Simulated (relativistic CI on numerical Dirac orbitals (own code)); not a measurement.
# Line list: Electric-dipole lines, Ac LII

Method of calculation: Dirac-Coulomb-Breit CI, KLI orbitals optimised for each configuration, QED by a radiative potential, unscaled Slater integrals (own radial code, finite nucleus).

CI space (outside the closed core [Ar] 3d10): 4s2 4p6 4d2, 4s2 4p6 4d 4f, 4s2 4p5 4d3, 4s2 4p5 4d2 4f, 4s 4p6 4d3, 4s 4p6 4d2 4f, 4s2 4p6 4f 5s, 4s2 4p6 4d 5s, 4s2 4p6 4d 5p, 4s2 4p6 4f2, 4s2 4p5 4f3, 4s 4p6 4f3, 4s2 4p6 4f 5p, 4s2 4p5 4f2 5p, 4s 4p6 4f2 5p. Double excitations out of closed p, d and f shells are left out; levels of such configurations are missing from the list, as are those of other unlisted configurations, and high levels can miss mixing partners.

```
λ vac (Å)                   Lower                      Upper   A (s⁻¹)        gf  Branching (%)
   24.629    4s2 4p6 4d2 3F_2 [1]    4s2 4p5 4d3 3D°_1 [103]  8.45e+12  2.30e+00           68.1
   24.712    4s2 4p6 4d2 3F_3 [3]    4s2 4p5 4d3 1G°_4 [151]  2.17e+12  1.79e+00           20.2
   24.748    4s2 4p6 4d2 3F_3 [3]    4s2 4p5 4d3 3D°_2 [150]  3.05e+12  1.40e+00           34.0
   24.902    4s2 4p6 4d2 3P_2 [4]    4s2 4p5 4d3 3S°_1 [155]  7.83e+12  2.18e+00           70.6
   24.941    4s2 4p6 4d2 3P_2 [4]    4s2 4p5 4d3 1F°_3 [154]  2.26e+12  1.47e+00           24.4
   25.047    4s2 4p6 4d2 1G_4 [6]    4s2 4p5 4d3 1F°_3 [154]  5.89e+12  3.88e+00           63.8
   25.054    4s2 4p6 4d2 3F_3 [3]    4s2 4p5 4d3 3D°_3 [142]  2.67e+12  1.76e+00           46.2
   25.079    4s2 4p6 4d2 1G_4 [6]    4s2 4p5 4d3 1G°_4 [151]  8.57e+12  7.27e+00           79.7
   25.108    4s2 4p6 4d2 3P_1 [5]    4s2 4p5 4d3 3D°_2 [150]  5.32e+12  2.51e+00           59.1
   25.268    4s2 4p6 4d2 3F_3 [3]    4s2 4p5 4d3 3D°_2 [136]  4.72e+12  2.26e+00           79.4
   25.321    4s2 4p6 4d2 3P_2 [4]    4s2 4p5 4d3 3D°_3 [142]  2.34e+12  1.57e+00           40.5
   25.877    4s2 4p6 4d2 3F_2 [1]    4s2 4p5 4d3 3F°_2 [102]  5.69e+12  2.86e+00           99.8
   26.338    4s2 4p6 4d2 3F_3 [3]    4s2 4p5 4d3 3H°_4 [115]  1.73e+12  1.62e+00           85.0
   26.678    4s2 4p6 4d2 1G_4 [6]    4s2 4p5 4d3 3I°_5 [116]  2.00e+12  2.35e+00           99.8
   36.503    4s2 4p6 4d2 3F_2 [1]   4s2 4p6 4d 4f 3G°_3 [65]  3.61e+12  5.05e+00           96.1
   37.175    4s2 4p6 4d2 3F_3 [3]   4s2 4p6 4d 4f 3F°_3 [88]  1.63e+12  2.36e+00           47.8
   37.234    4s2 4p6 4d2 3F_3 [3]   4s2 4p6 4d 4f 3G°_4 [87]  1.89e+12  3.54e+00           61.2
   37.264    4s2 4p6 4d2 3P_0 [2]     4s2 4p5 4d3 3D°_1 [70]  2.62e+12  1.63e+00           79.5
   37.508    4s2 4p6 4d2 3P_2 [4]   4s2 4p6 4d 4f 3D°_2 [91]  2.10e+12  2.21e+00           65.0
   37.767    4s2 4p6 4d2 3P_2 [4]   4s2 4p6 4d 4f 3F°_3 [88]  1.70e+12  2.54e+00           49.8
   37.858    4s2 4p6 4d2 1G_4 [6]   4s2 4p6 4d 4f 1H°_5 [89]  2.58e+12  6.09e+00           97.7
   38.073    4s2 4p6 4d2 1G_4 [6]   4s2 4p6 4d 4f 3G°_4 [87]  1.20e+12  2.34e+00           38.7
   38.606    4s2 4p6 4d2 3F_2 [1]   4s2 4p6 4d 4f 3F°_2 [50]  2.01e+12  2.24e+00           99.7
   38.639  4s2 4p5 4d3 3F°_3 [13]  4s2 4p5 4d2 4f 3G_4 [141]  1.59e+12  3.21e+00           94.4
   40.880    4s2 4p6 4d2 1G_4 [6]     4s2 4p5 4d3 1F°_3 [77]  1.72e+12  3.02e+00           82.5
   41.027    4s2 4p6 4d2 3F_4 [7]     4s2 4p5 4d3 3F°_4 [98]  2.30e+12  5.22e+00           99.6
   41.169    4s2 4p6 4d2 1D_2 [8]     4s2 4p5 4d3 3D°_3 [99]  1.28e+12  2.28e+00           54.8
   41.619    4s2 4p6 4d2 1D_2 [8]     4s2 4p5 4d3 3P°_2 [97]  1.72e+12  2.23e+00           99.5
   41.874    4s2 4p6 4d2 3F_4 [7]   4s2 4p6 4d 4f 3G°_5 [95]  1.48e+12  4.27e+00           93.4
   42.280    4s2 4p6 4d2 1G_4 [6]     4s2 4p5 4d3 3F°_4 [74]  1.10e+12  2.66e+00           74.7
```

Terms are leading LS components. Brackets give the number of a level in order of energy, since labels repeat. The list gives strong lines, with weight on those to low levels, without lines whose two gauges differ by over a factor of 2.5, among the lowest 200 of 1718 levels, so that lines to higher ones, which can be the strongest, are missing. Levels whose partners in the same complex of configurations lie outside the list can be far off, and so can their lines. Rates are taken at the computed energies, electric ones in the length gauge.

At this charge energies of transitions that change n are usually good to better than 1 %, and those within a shell (Δn = 0) to a few per cent.

LS names give the leading component of a level, which can be under half, so a name can repeat, a term be missing and a line seem to break the LS rules.

Cost: the calculation behind this took 2.6 s of wall time on one thread of Intel Xeon Platinum 8488C (Sapphire Rapids). The host was shared with other jobs.
